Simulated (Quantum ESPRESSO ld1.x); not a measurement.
The numbers below are computed, except where a source is named.
The fermium ion Fm4+, 96 electrons, occupied as [Rn] 5f10.

Code: ld1.x of Quantum ESPRESSO 7.5. Model: Dirac Kohn-Sham, exchange-only LDA, spin-unpolarised, spherical densities, point nucleus; open shells fill j = l - 1/2 first.

Energy parts (hartree):
part                 energy
total             -34892.34
kinetic            45251.83
electron-nucleus  -92298.06
Hartree            12685.86
exchange            -531.97

Orbitals (lengths in bohr, moments of r in powers of bohr; <r^-3> diverges for s and p1/2):
[
 {"orbital": "1s1/2", "occ.": "2", "eigenvalue (hartree)": "-5237.10", "<r^-3>": "-"},
 {"orbital": "2s1/2", "occ.": "2", "eigenvalue (hartree)": "-1011.82", "<r^-3>": "-"},
 {"orbital": "2p1/2", "occ.": "2", "eigenvalue (hartree)": "-977.879", "<r^-3>": "-"},
 {"orbital": "2p3/2", "occ.": "4", "eigenvalue (hartree)": "-762.896", "<r^-3>": "48020"},
 {"orbital": "3s1/2", "occ.": "2", "eigenvalue (hartree)": "-263.184", "<r^-3>": "-"},
 {"orbital": "3p1/2", "occ.": "2", "eigenvalue (hartree)": "-247.839", "<r^-3>": "-"},
 {"orbital": "3p3/2", "occ.": "4", "eigenvalue (hartree)": "-197.224", "<r^-3>": "12360"},
 {"orbital": "3d3/2", "occ.": "4", "eigenvalue (hartree)": "-173.899", "<r^-3>": "2219"},
 {"orbital": "3d5/2", "occ.": "6", "eigenvalue (hartree)": "-164.187", "<r^-3>": "1619"},
 {"orbital": "4s1/2", "occ.": "2", "eigenvalue (hartree)": "-71.3625", "<r^-3>": "-"},
 {"orbital": "4p1/2", "occ.": "2", "eigenvalue (hartree)": "-64.3067", "<r^-3>": "-"},
 {"orbital": "4p3/2", "occ.": "4", "eigenvalue (hartree)": "-50.5560", "<r^-3>": "3413"},
 {"orbital": "4d3/2", "occ.": "4", "eigenvalue (hartree)": "-39.6434", "<r^-3>": "586.3"},
 {"orbital": "4d5/2", "occ.": "6", "eigenvalue (hartree)": "-37.2073", "<r^-3>": "414.6"},
 {"orbital": "4f5/2", "occ.": "6", "eigenvalue (hartree)": "-22.8137", "<r^-3>": "107.6"},
 {"orbital": "4f7/2", "occ.": "8", "eigenvalue (hartree)": "-22.1369", "<r^-3>": "99.47"},
 {"orbital": "5s1/2", "occ.": "2", "eigenvalue (hartree)": "-17.7100", "<r^-3>": "-"},
 {"orbital": "5p1/2", "occ.": "2", "eigenvalue (hartree)": "-14.8029", "<r^-3>": "-"},
 {"orbital": "5p3/2", "occ.": "4", "eigenvalue (hartree)": "-11.2117", "<r^-3>": "886.1"},
 {"orbital": "5d3/2", "occ.": "4", "eigenvalue (hartree)": "-7.01278", "<r^-3>": "130.9"},
 {"orbital": "5d5/2", "occ.": "6", "eigenvalue (hartree)": "-6.48039", "<r^-3>": "90.75"},
 {"orbital": "5f5/2", "occ.": "6", "eigenvalue (hartree)": "-1.85851", "<r^-3>": "13.44"},
 {"orbital": "5f7/2", "occ.": "4", "eigenvalue (hartree)": "-1.77790", "<r^-3>": "12.09"},
 {"orbital": "6s1/2", "occ.": "2", "eigenvalue (hartree)": "-3.79722", "<r^-3>": "-"},
 {"orbital": "6p1/2", "occ.": "2", "eigenvalue (hartree)": "-2.90161", "<r^-3>": "-"},
 {"orbital": "6p3/2", "occ.": "4", "eigenvalue (hartree)": "-2.28529", "<r^-3>": "144.8"},
 {"orbital": "6d3/2", "occ.": "0", "eigenvalue (hartree)": "-1.28487", "<r^-3>": "13.30"},
 {"orbital": "6d5/2", "occ.": "0", "eigenvalue (hartree)": "-1.23156", "<r^-3>": "9.097"},
 {"orbital": "6f5/2", "occ.": "0", "eigenvalue (hartree)": "-0.55769", "<r^-3>": "0.7197"},
 {"orbital": "6f7/2", "occ.": "0", "eigenvalue (hartree)": "-0.55331", "<r^-3>": "0.6907"},
 {"orbital": "7s1/2", "occ.": "0", "eigenvalue (hartree)": "-1.22255", "<r^-3>": "-"},
 {"orbital": "7p1/2", "occ.": "0", "eigenvalue (hartree)": "-0.98827", "<r^-3>": "-"},
 {"orbital": "7p3/2", "occ.": "0", "eigenvalue (hartree)": "-0.86446", "<r^-3>": "31.32"}
]

The highest occupied level is 5f7/2 at -48.379 eV. The density falls to 0.001 e/bohr^3 at r = 3.19 bohr. Summed over all electrons, <r^2> = 44.70 bohr^2, which gives a Langevin (diamagnetic) susceptibility term of -35.4 x 10^-6 cm^3/mol. For comparison, the ionisation energy in NIST's Atomic Spectra Database is 55 eV (theoretical). In exact Kohn-Sham theory the highest level is minus the ionisation energy, but local and semilocal functionals leave it too shallow, through self-interaction and a potential that decays too fast; potentials with the right tail come closer.

Beside tabulated values, note that spin-unpolarised runs miss the spin-polarisation part of the exchange energy of open shells.

Timing: the run behind this needed 0.92 s (wall time) on one thread of Intel Xeon at 2.6 GHz. The host was shared with other jobs, which can slow a run.
